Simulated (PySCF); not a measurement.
PySCF input:

```python
from pyscf import gto, scf, dft

mol = gto.M(
    atom='''
    Ca   -0.40944060    0.54249696   -0.28492166
    Cl    1.85219330    0.08664783   -1.37536649
    Cl   -1.37049847   -0.72487955    1.71056845
    ''',
    basis='def2-tzvpd',
    charge=-1,
    spin=1,
    verbose=4,
)

mf = dft.UKS(mol, xc='tpssh').density_fit(auxbasis='def2-universal-jkfit')
mf.grids.level = 3
mf.conv_tol = 1e-9
mf.max_cycle = 100
mf.max_memory = 1500
mf.kernel()
if not mf.converged:
    mf = mf.newton()
    mf.kernel(mf.make_rdm1())
for _ in range(2):
    mo, _, stable, _ = mf.stability(return_status=True)
    if stable:
        break
    mf.kernel(mf.make_rdm1(mo, mf.mo_occ))
mf.analyze()
```

Task: Predict the final energy.

Result: -1598.27702 Eh (TPSSh/def2-TZVPD).
